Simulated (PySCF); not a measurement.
H5GeSi, charge +1, singlet, at a GFN2-xTB geometry (a state made from the parent by changing its charge); B3LYP/3-21G run with PySCF.

PySCF was given this input:
```python
from pyscf import gto, scf, dft

mol = gto.M(
    atom='''
Si   -1.70101792    0.20606523   -0.02216430
Ge    0.81377401   -0.09832460    0.01055288
H    -2.07791822   -0.81651930   -1.00525857
H    -1.79247615    1.60745529   -0.45097205
H    -2.02047103   -0.08304064    1.38091505
H     1.69192365   -1.32782332    0.38792457
H     1.97242415    0.88140175   -0.34000111
''',
    basis='3-21g',
    charge=1,
    verbose=4,
)

mf = dft.RKS(mol)
mf.xc = 'b3lyp'
mf.grids.atom_grid = (75, 302)
mf.kernel()
```

It wrote (shortened):

```
PySCF version 2.14.0

[INPUT] verbose = 4
[INPUT] num. atoms = 7
[INPUT] num. electrons = 50
[INPUT] charge = 1
[INPUT] spin (= nelec alpha-beta = 2S) = 0
[INPUT] symmetry False subgroup None
[INPUT] Mole.unit = angstrom
[INPUT] Symbol           X                Y                Z      unit          X                Y                Z       unit  Magmom
[INPUT]  1 Si    -1.701017920000   0.206065230000  -0.022164300000 AA   -3.214458001777   0.389406848496  -0.041884456743 Bohr   0.0
[INPUT]  2 Ge     0.813774010000  -0.098324600000   0.010552880000 AA    1.537810006189  -0.185806565307   0.019942053025 Bohr   0.0
[INPUT]  3 H     -2.077918220000  -0.816519300000  -1.005258570000 AA   -3.926696345044  -1.542997852422  -1.899663381672 Bohr   0.0
[INPUT]  4 H     -1.792476150000   1.607455290000  -0.450972050000 AA   -3.387289008315   3.037650255583  -0.852213664334 Bohr   0.0
[INPUT]  5 H     -2.020471030000  -0.083040640000   1.380915050000 AA   -3.818136889318  -0.156924066809   2.609551245790 Bohr   0.0
[INPUT]  6 H      1.691923650000  -1.327823320000   0.387924570000 AA    3.197272322174  -2.509222416611   0.733071194290 Bohr   0.0
[INPUT]  7 H      1.972424150000   0.881401750000  -0.340001110000 AA    3.727341444978   1.665607913212  -0.642508979948 Bohr   0.0

nuclear repulsion = 152.170006550773
number of shells = 27
number of NR pGTOs = 96
number of NR cGTOs = 45
basis = 3-21g
ecp = {}

******** <class 'pyscf.dft.rks.RKS'> ********
method = RKS
initial guess = minao
damping factor = 0
level_shift factor = 0
DIIS = <class 'pyscf.scf.diis.CDIIS'>
diis_start_cycle = 1
diis_space = 8
diis_damp = 0
SCF conv_tol = 1e-09
SCF conv_tol_grad = None
SCF max_cycles = 50
direct_scf = True
direct_scf_tol = 1e-13
XC library pyscf.dft.libxc version 7.1.2
    S. Lehtola, C. Steigemann, M. J. T. Oliveira, and M. A. L. Marques,  SoftwareX 7, 1–5 (2018)
XC functionals = b3lyp
    P. J. Stephens, F. J. Devlin, C. F. Chabalowski, and M. J. Frisch,  J. Phys. Chem. 98, 11623 (1994)
radial grids:
    Treutler-Ahlrichs [JCP 102, 346 (1995); DOI:10.1063/1.469408] (M4) radial grids

becke partition: Becke, JCP 88, 2547 (1988); DOI:10.1063/1.454033
pruning grids: <function nwchem_prune>
grids dens level: 3
symmetrized grids: False
atomic radii adjust function: <function treutler_atomic_radii_adjust>
User specified grid scheme (75, 302)
small_rho_cutoff = 0
Set gradient conv threshold to 3.16228e-05
Initial guess from minao.
tot grids = 101096
init E= -2355.6483941506
  HOMO = -0.332671253531635  LUMO = -0.174001359943604  gap/eV = 4.31763
cycle= 1 E= -2357.60153369966  delta_E= -1.95  |g|= 0.17  |ddm|= 2.03
  HOMO = -0.554881965378642  LUMO = -0.371410666757361  gap/eV = 4.99251
cycle= 2 E= -2357.60911915699  delta_E= -0.00759  |g|= 0.119  |ddm|= 0.481
  HOMO = -0.527491212494561  LUMO = -0.343811910527496  gap/eV = 4.99817
cycle= 3 E= -2357.61544802497  delta_E= -0.00633  |g|= 0.00669  |ddm|= 0.211
  HOMO = -0.526430731206706  LUMO = -0.341422001480672  gap/eV = 5.03434
cycle= 4 E= -2357.61546717662  delta_E= -1.92e-05  |g|= 0.00323  |ddm|= 0.0222
  HOMO = -0.526686923647707  LUMO = -0.342154993102354  gap/eV = 5.02137
cycle= 5 E= -2357.61547309015  delta_E= -5.91e-06  |g|= 0.000486  |ddm|= 0.00768
  HOMO = -0.526714245561338  LUMO = -0.342115557070037  gap/eV = 5.02319
cycle= 6 E= -2357.61547318461  delta_E= -9.45e-08  |g|= 9.24e-05  |ddm|= 0.00083
  HOMO = -0.526717252129699  LUMO = -0.342119384731064  gap/eV = 5.02316
cycle= 7 E= -2357.615473189  delta_E= -4.39e-09  |g|= 5.65e-06  |ddm|= 0.00019
  HOMO = -0.526716800852426  LUMO = -0.342119127462507  gap/eV = 5.02316
cycle= 8 E= -2357.61547318903  delta_E= -2.96e-11  |g|= 1.48e-06  |ddm|= 1.48e-05
  HOMO = -0.526716851770589  LUMO = -0.342119180953954  gap/eV = 5.02316
Extra cycle  E= -2357.61547318903  delta_E=    0  |g|= 8.92e-07  |ddm|= 5.52e-06
converged SCF energy = -2357.61547318903
```
